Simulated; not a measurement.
Consider the substitution at a C–B bond: `O=C([SiH3])BO` + `O[SiH2]F` → `O=C([SiH3])O[SiH2]F` + `BO`.

Isolated molecules relaxed with PBE0-D4/def2-TZVP; ΔE leaves out vibrations. CCSD(T)/CBS is the MP2 limit (def2-TZVPP, def2-QZVPP) plus CCSD(T) − MP2 in def2-TZVPP, frozen cores. This one scheme is used for every species. Functionals use def2-TZVPP. B3LYP here is the variant with VWN-RPA as its local correlation; programs differ in this. Each species was taken in one conformer, which may not be the lowest.

| level | ΔE (kcal/mol) | difference from CCSD(T)/CBS |
| --- | --- | --- |
| B3LYP-D4 | -6.2 | -1.8 |
| ωB97M-V | -5.8 | -1.4 |
| r2SCAN | -6.7 | -2.3 |
| HF/def2-TZVPP | -8.2 | -3.8 |
| SCS-MP2/def2-TZVPP | -5.9 | -1.5 |
| CCSD(T)/def2-TZVPP | -5.3 | -0.9 |
| MP2/def2-QZVPP | -5.4 | -1.0 |
| SCS-MP2/def2-QZVPP | -5.4 | -1.0 |
| MP2/CBS(def2) | -5.0 | -0.6 |
| CCSD/CBS(def2) | -4.3 | 0.1 |
| CCSD(T)/CBS | -4.4 | 0 |

Largest T1 diagnostic among the species: 0.016.

In def2-TZVPP, CCSD(T) changes the Hartree–Fock value by +3.0 kcal/mol (the triples alone add −0.1 kcal/mol) and MP2 changes it by +2.4 kcal/mol.

CCSD(T)/CBS has its own doubt, a few kJ/mol and more with outer-core shells, so smaller differences from it don't rank the levels.

Wall-clock times of runs on species here (5 to 11 atoms): PBE0-D4/def2-TZVPP single point (4 runs), 0.65 to 3.1 s each; CCSD(T)/def2-TZVPP single point (4 runs), 2.5 s to 3.6 min each. They ran on 2 to 4 threads of AMD EPYC 7B13 or Arm Neoverse V2 (where recorded). Some hosts were shared with other jobs. The program was a development build.
